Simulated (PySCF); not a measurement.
# Finite-field polarisability of Ga- (gallium, charge -1)

[Ar] 3d10 4s2 4p2, high-spin 3P determinant. Computed with PySCF 2.14 in aug-cc-pwCVTZ-PP with ECP10MDF (8s7p6d4f1g, 96 functions), with scalar relativity through the core potential. Frozen: 3s2 3p6 3d10. Energy changes in a uniform field (μhartree):

```csv
axis,F (au),HF,MP2,CCSD,CCSD(T)
x,0.0011,-92.423,-88.291,-91.485,-92.011
x,0.0022,-369.700,-353.147,-365.897,-367.986
y,0.00065,-101.236,-87.918,-95.489,-95.574
y,0.0013,-409.691,-349.943,-383.069,-382.927
z,0.00065,-101.236,-87.918,-95.489,-95.574
z,0.0013,-409.691,-349.943,-383.069,-382.927
```

(1) Derive α along x at CCSD(T) from the two fields.

(2) And the mean polarisability at each level?

The polarisability of an anion needs two sets of diffuse s and p functions; this basis lacks them, so these values show the method and not the converged property.

Answers

(1) With ΔE = −αF²/2 − γF⁴/24, α = −(16 ΔE(F) − ΔE(2F))/(6F²) = 152.1 bohr³.

(2) HF 369.2, MP2 326.6, CCSD 351.5, CCSD(T) 352.1 bohr³.
